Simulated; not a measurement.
Reaction (substitution at a C–C bond): `CC(=N)[SeH]` + NH₃ → `N=C(N)[SeH]` + CH₄

Computed with an electronic-structure code on PBE0-D4/def2-TZVP structures; ΔE is electronic, products minus reactants. CCSD(T)/CBS is the MP2 limit (def2-TZVPP, def2-QZVPP) plus CCSD(T) − MP2 in def2-TZVPP, frozen cores. This one scheme is used for every species. Functionals use def2-TZVPP. For Se outer-core shells are correlated without core-valence functions, which leaves a few kJ/mol of doubt a bond. Scalar relativity is left out up to krypton. One conformer a species, not always the lowest.

`CC(=N)[SeH]`:

Cartesian coordinates in Å:
```
C 0.500 -0.585 0.709
C -0.508 0.108 -0.147
N -1.743 -0.070 0.013
Se 0.200 1.291 -1.511
H 1.117 0.144 1.239
H 1.163 -1.201 0.098
H -0.022 -1.214 1.430
H -2.323 0.460 -0.634
H 1.616 1.066 -1.198
```

NH₃:

Cartesian coordinates in Å:
```
N -0.191 0.159 -0.134
H -0.400 -0.828 -0.216
H 0.741 0.297 -0.505
H -0.150 0.372 0.855
```

`N=C(N)[SeH]`:

```xyz
8

N     0.714    0.432    1.119
C     0.010    0.147    0.112
N    -1.354    0.173    0.143
Se    0.634   -0.258   -1.691
H     1.702    0.504    0.911
H    -1.746    0.329    1.060
H    -1.848   -0.479   -0.442
H     1.888   -0.848   -1.212
```

CH₄:

Z-matrix (Å, degrees):
```
C
H 1 1.090
H 1 1.090 2 109.5
H 1 1.090 2 109.5 3 -120.0
H 1 1.090 2 109.5 3 120.0
```

CCSD(T)/CBS gives -10.7 kJ/mol.

Another level gave -24.4 kJ/mol. Which?
A. LDA (SPW92)/def2-TZVPP
B. r2SCANh-D4/def2-TZVPP
C. MP2/def2-TZVPP
D. PBE-QIDH/def2-TZVPP

B. r2SCANh-D4 -24.4, MP2/def2-TZVPP -14.8, LDA (SPW92) -32.2, PBE-QIDH -19.4 kJ/mol.

Largest T1 diagnostic among the species: 0.012.

In def2-TZVPP, CCSD(T) changes the Hartree–Fock value by +5.8 kJ/mol (the triples alone add −0.6 kJ/mol) and MP2 changes it by +3.3 kJ/mol. At CCSD(T), def2-SVP lies −13.5 kJ/mol from the extrapolated value and def2-TZVPP −1.6 kJ/mol.

CCSD(T)/CBS has its own doubt, a few kJ/mol and more with outer-core shells, so smaller differences from it don't rank the levels.

Wall-clock times of runs on species here (4 to 9 atoms): PBE0-D4/def2-TZVPP single point (4 runs), 0.25 to 4 s each; r2SCANh-D4/def2-TZVPP single point (4 runs), 0.7 to 7.5 s each; MP2/def2-QZVPP single point (2 runs), 16 to 28 s each; PBE0-D4/def2-TZVP vibrational analysis (4 runs), 1.7 s to 2.5 min each. They ran on 2 to 4 threads of various AMD EPYC and Arm Neoverse processors (where recorded). Some hosts were shared with other jobs. The program was a development build.
